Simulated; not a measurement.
All-electron atom: Lr in [Rn] 5f14 7s2 7p1 (the NIST ground configuration). All-electron calculation, scalar-relativistic Kohn-Sham, LDA (Slater exchange, VWN5 correlation), spin-polarised, spherical densities, finite nucleus; open shells are filled with parallel spins first (spin-orbit coupling, left out, can overturn this in heavy ions); Fermi nuclear charge, rms radius 5.95 fm (estimated from 0.836 A^(1/3) + 0.57 fm); hard spherical wall at 12 bohr. Program: a radial shooting solver on a logarithmic mesh with Libxc functionals.

Unscreened Slater integrals over Kohn-Sham orbitals (eV). They are taken over the spin-up orbitals. Empty in this configuration: 6d.

| integral | value |
|---|---|
| F0(7p,7p) | 4.9493 |
| F2(7p,7p) | 2.6913 |
| F0(7p,7s) | 5.7287 |
| G1(7p,7s) | 2.8594 |
| F0(7p,5f) | 6.4304 |
| F2(7p,5f) | 0.75194 |
| G2(7p,5f) | 0.18090 |
| G4(7p,5f) | 0.15881 |
| F0(7p,6p) | 6.2986 |
| F2(7p,6p) | 1.1984 |
| G0(7p,6p) | 0.19403 |
| G2(7p,6p) | 0.26200 |
| F0(7p,6d) | 5.8663 |
| F2(7p,6d) | 2.2670 |
| G1(7p,6d) | 1.8488 |
| G3(7p,6d) | 1.2478 |
| F0(7s,7s) | 7.4014 |
| F0(7s,5f) | 9.4734 |
| G3(7s,5f) | 0.44067 |
| F0(7s,6p) | 9.1368 |
| G1(7s,6p) | 0.96579 |
| F0(7s,6d) | 7.8764 |
| G2(7s,6d) | 3.3479 |
| F0(5f,5f) | 25.081 |
| F2(5f,5f) | 12.386 |
| F4(5f,5f) | 8.0889 |
| F6(5f,5f) | 5.9434 |
| F0(5f,6p) | 18.804 |
| F2(5f,6p) | 7.8992 |
| G2(5f,6p) | 4.8183 |
| G4(5f,6p) | 3.5870 |
| F0(5f,6d) | 11.415 |
| F2(5f,6d) | 2.9311 |
| F4(5f,6d) | 1.4166 |
| G1(5f,6d) | 1.4000 |
| G3(5f,6d) | 1.0546 |
| G5(5f,6d) | 0.79474 |
| F0(6p,6p) | 16.303 |
| F2(6p,6p) | 8.8775 |
| F0(6p,6d) | 10.862 |
| F2(6p,6d) | 4.5407 |
| G1(6p,6d) | 4.6558 |
| G3(6p,6d) | 2.8717 |
| F0(6d,6d) | 8.6892 |
| F2(6d,6d) | 4.3178 |
| F4(6d,6d) | 2.7759 |

Derived for the open shells (J is the average intra-shell exchange parameter used in DFT+U). 7p: J = F2/5 = 0.5383 eV.

The calculation behind this took 0.47 s (wall time) on one thread (processor not recorded).
